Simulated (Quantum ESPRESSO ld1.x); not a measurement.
Values are calculated unless marked as measured or tabulated.
Species: Cf55+. Configuration: [Kr] 4d7.

Level of theory: scalar-relativistic Kohn-Sham, revPBE, spin-unpolarised, spherical densities, point nucleus (ld1.x of Quantum ESPRESSO 7.5).

Energy parts (eV):
total: -835136.4
kinetic: 1027128.6
electron-nucleus: -2014865.2
Hartree: 163730.2
exchange-correlation: -11130.0

Orbitals (lengths in bohr, moments of r in powers of bohr; r(90%) holds 90 % of the orbital's charge):
orbital,occ.,eigenvalue (eV),<r>,r(90%)
1s,2,-138764,0.01236,0.0231
2s,2,-28953.4,0.05187,0.0813
2p,6,-23987.2,0.04934,0.0809
3s,2,-9557.66,0.1330,0.195
3p,6,-8190.61,0.1384,0.207
3d,10,-7153.84,0.1259,0.194
4s,2,-4325.12,0.2699,0.383
4p,6,-3834.08,0.2866,0.409
4d,7,-3423.53,0.2857,0.416
5s,0,-2441.43,0.4677,0.649
5p,0,-2223.45,0.4962,0.691

The highest occupied level is 4d at -3423.5 eV. Summed over all electrons, <r^2> = 1.759 bohr^2, which gives a Langevin (diamagnetic) susceptibility term of -1.39 x 10^-6 cm^3/mol. For comparison, the ionisation energy in NIST's Atomic Spectra Database is 3424 eV (theoretical). In exact Kohn-Sham theory the highest level is minus the ionisation energy, but local and semilocal functionals leave it too shallow, through self-interaction and a potential that decays too fast; potentials with the right tail come closer. The density falls to 0.001 e/bohr^3 at r = 0.81 bohr.

Beside tabulated values, note that spin-unpolarised runs miss the spin-polarisation part of the exchange energy of open shells, and scalar-relativistic runs lack spin-orbit coupling.

The run behind this took 0.72 s of wall time on one thread of Intel Xeon at 2.6 GHz. The host was shared with other jobs, which can slow a run.
